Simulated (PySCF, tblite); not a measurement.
Structures optimised with GFN2-xTB, isolated species. One conformer each, none proved a minimum here. Atom numbers follow the mapped SMILES.

**Question.** Order the C–O distances, shortest first.
A. C5–O6 in `[Cl:1][c:2]1[n:3][cH:4][cH:5][o:6]1`
B. C8–O9 in `[CH:1]#[C:2][C@@H:3]1[CH2:4][C@H:5]([CH2:6][Cl:7])[C:8]1=[O:9]` with C4–C5–C6–Cl7 73°
C. C7–O8 in `[F:1][C@H:2]([Cl:3])[CH:4]1[O:5][CH2:6][CH2:7][O:8]1` with F1–C2–C4–O5 55°, C2–C4–O5–C6 -91°, C4–O5–C6–C7 -18°, O5–C6–C7–O8 0°, C6–C7–O8–C4 17°
D. O2–C3 in `[CH3:1][O:2][c:3]1[cH:4][p-:5][cH:6][c:7]1[CH3:8]` (charge -1) with C1–O2–C3–C4 0°

**Answer.** B (1.192 Å), A (1.355 Å), D (1.409 Å), C (1.421 Å).

- 1.192 Å: drawn double, ketone carbonyl carbon to ketone oxygen
- 1.355 Å: aromatic, aromatic CH next to a ring oxygen to furan-type oxygen, in a 5-membered ring
- 1.409 Å: drawn single, aryl ether oxygen to aromatic carbon bearing oxygen
- 1.421 Å: drawn single, sp3 carbon bound to oxygen to cyclic ether oxygen, in a 5-membered ring

**Question.** Rank these C–Cl bonds from shortest to longest.
A. C2–Cl3 in `[F:1][C@H:2]([Cl:3])[CH:4]1[O:5][CH2:6][CH2:7][O:8]1` with F1–C2–C4–O5 55°, C2–C4–O5–C6 -91°, C4–O5–C6–C7 -18°, O5–C6–C7–O8 0°, C6–C7–O8–C4 17°
B. C6–Cl7 in `[CH:1]#[C:2][C@@H:3]1[CH2:4][C@H:5]([CH2:6][Cl:7])[C:8]1=[O:9]` with C4–C5–C6–Cl7 73°
C. Cl1–C2 in `[Cl:1][c:2]1[n:3][cH:4][cH:5][o:6]1`

**Answer.** C (1.681 Å), A (1.771 Å), B (1.788 Å).

- 1.681 Å: drawn single, aryl chlorine to aromatic C–Cl carbon
- 1.771 Å: drawn single, sp3 C–F carbon to chlorine on a fluorinated carbon
- 1.788 Å: drawn single, sp3 C–Cl carbon to alkyl chlorine

**Question.** Rank these C–C bonds from shortest to longest.
A. C6–C10 in `[F:1][C:2]([F:3])=[C:4]([F:5])[C@:6]12[CH2:7][CH2:8][C@H:9]([CH2:10]1)[CH2:11]2` with C2–C4–C6–C7 0°
B. C4–C5 in `[Cl:1][c:2]1[n:3][cH:4][cH:5][o:6]1`
C. C3–C7 in `[CH3:1][O:2][c:3]1[cH:4][p-:5][cH:6][c:7]1[CH3:8]` (charge -1) with C1–O2–C3–C4 0°
D. C2–C5 in `[CH3:1][C:2]([CH3:3])([CH3:4])[CH2:5][S:6]([CH3:7])(=[O:8])=[O:9]` with C2–C5–S6–C7 161°
E. C3–C4 in `[F:1][SiH2:2][C:3]#[C:4][SiH2:5][PH2:6]` with C4–Si5–P6–H 47° and -46°
F. C2–C5 in `[F:1][C:2]([F:3])([F:4])[CH:5]=[C:6]=[CH:7][SiH:8]([Cl:9])[Cl:10]` with C6–C7–Si8–Cl9 16°

**Answer.** E (1.212 Å), B (1.357 Å), C (1.407 Å), F (1.495 Å), D (1.530 Å), A (1.546 Å).

- 1.212 Å: drawn triple, both ends alkyne carbon
- 1.357 Å: aromatic, aromatic CH next to a ring nitrogen to aromatic CH next to a ring oxygen, in a 5-membered ring
- 1.407 Å: aromatic, aromatic carbon bearing oxygen to substituted aromatic carbon, in a 5-membered ring
- 1.495 Å: drawn single, CF3 carbon to outer carbon of cumulated double bonds
- 1.530 Å: drawn single, quaternary sp3 carbon to sp3 carbon bound to sulfur
- 1.546 Å: drawn single, sp3 carbon at a ring junction to four-membered-ring carbon, in a 4-membered ring

**Question.** Order these C–O–C angles, narrowest first.
A. C4–O5–C6 in `[F:1][C@H:2]([Cl:3])[CH:4]1[O:5][CH2:6][CH2:7][O:8]1` with F1–C2–C4–O5 55°, C2–C4–O5–C6 -91°, C4–O5–C6–C7 -18°, O5–C6–C7–O8 0°, C6–C7–O8–C4 17°
B. C1–O2–C3 in `[CH3:1][O:2][c:3]1[cH:4][p-:5][cH:6][c:7]1[CH3:8]` (charge -1) with C1–O2–C3–C4 0°
C. C2–O6–C5 in `[Cl:1][c:2]1[n:3][cH:4][cH:5][o:6]1`

**Answer.** C (104.2°), A (107.3°), B (115.2°).

All values are computed, not measured.
